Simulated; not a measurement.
Results of a calculation; reference values are marked as such.
The radon ion Rn3+, configuration [Hg] 6p3 (the NIST ground configuration). Level of theory: non-relativistic Kohn-Sham, PBE, spin-polarised, spherical densities, point nucleus; open shells are filled with parallel spins first (spin-orbit coupling, left out, can overturn this in heavy ions); relativity is left out, which matters for an element this heavy (a radial shooting solver on a logarithmic mesh with Libxc functionals).

Unscreened Slater integrals over Kohn-Sham orbitals (cm^-1). They are taken over the spin-up orbitals.

F0(6p,6p): 89186
F2(6p,6p): 49481
F0(6p,6s): 93925
G1(6p,6s): 64577
F0(6p,5d): 108680
F2(6p,5d): 34928
G1(6p,5d): 10395
G3(6p,5d): 9937.3
F0(6p,5p): 110740
F2(6p,5p): 30067
G0(6p,5p): 5210.6
G2(6p,5p): 7181.9
F0(6s,6s): 99859
F0(6s,5d): 119610
G2(6s,5d): 15411
F0(6s,5p): 122280
G1(6s,5p): 8703.3
F0(5d,5d): 186520
F2(5d,5d): 98840
F4(5d,5d): 66875
F0(5d,5p): 199850
F2(5d,5p): 105150
G1(5d,5p): 132580
G3(5d,5p): 83329
F0(5p,5p): 217000
F2(5p,5p): 117540

Derived for the open shells (J is the average intra-shell exchange parameter used in DFT+U). 6p: J = F2/5 = 9896 cm^-1.

Cost: the run behind this took 0.29 s on one thread (processor not recorded).
